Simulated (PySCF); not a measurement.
Isomers of CH8GeSSi. Level of theory: PBE0-D3(BJ)/def2-SVP geometry optimisation, gas phase in PySCF 2.14.0. Energies are electronic, without zero-point or thermal terms, for one conformer each. No frequencies were run at this level. Point groups hold within 0.08 Å.

**Question.** Order them by energy at this level, lowest first, and give relative energies in kcal/mol.
A. `[SH:1][SiH2:2][CH2:3][GeH3:4]` with H–S1–Si2–C3 -64°, S1–Si2–C3–Ge4 -173°
B. `[CH3:1][SiH2:2][S:3][GeH3:4]` with C1–Si2–S3–Ge4 64°

**Answer.** B (0.0), A (14.9).

As drawn, the higher has an S–H bond, which the lower lacks.

```tsv
SMILES	E (Eh)	E rel (kcal/mol)	dipole (D)	point group	A, B, C (MHz)
C[SiH2][S][GeH3]	-2806.58037	0.0	1.83	C1	4418, 1358, 1143
S[SiH2][CH2][GeH3]	-2806.55662	14.9	1.61	–	12998, 734.6, 713.9
```

**Question.** How do the relative energies change in single points at KT3/pcSseg-2 (no added dispersion term) on the same geometries?

**Answer.** 
```
            SMILES  PBE0-D3(BJ)/def2-SVP (kcal/mol)  KT3/pcSseg-2 (kcal/mol)  shift
  C[SiH2][S][GeH3]                              0.0                      0.0    0.0
S[SiH2][CH2][GeH3]                             14.9                     15.2   +0.3
```

Each column counts from its own lowest isomer. The order is unchanged; the largest shift is 0.3 kcal/mol.

Wall times with 12 atoms in the input: PBE0-D3(BJ)/def2-SVP geometry optimisation (2 runs), 34 to 86 s each; KT3/pcSseg-2 NMR shielding (2 runs), 54 to 88 s each. They ran on one thread of Arm Neoverse N1 or Arm Neoverse V1. This isn't a like-for-like benchmark. The hosts were shared with other jobs, which can slow a run.
